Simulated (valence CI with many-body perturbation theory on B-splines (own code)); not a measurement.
# Which ion has this spectrum?

A relativistic CI+MBPT calculation for an atom or ion with 72 electrons gives these levels (eV):

```
J  Parity       E     g
0    even   0.000      
1    even  30.787  1.50
4    even  34.847  1.06
2    even  35.676  1.18
3    even  36.594  1.10
2    even  64.247  1.34
0    even  64.391      
4    even  65.582  1.14
3    even  65.892  1.20
5    even  67.354  1.09
6    even  68.579  1.07
1    even  68.637  1.04
3    even  69.511  1.05
4    even  70.091  1.04
```

The energies are calculated, and their last digits are not significant.

(1) Which is it?
A. Sg34+
B. Hs36+
C. Mt37+
D. Cn40+

## Answers

(1) C. Mt37+, ground level (5d3/2^4) J=0.

Cost: the calculation behind this took 1.7 min (wall time) on one thread of Intel Xeon at 2.3 GHz. The host was shared with other jobs, which can slow a run.
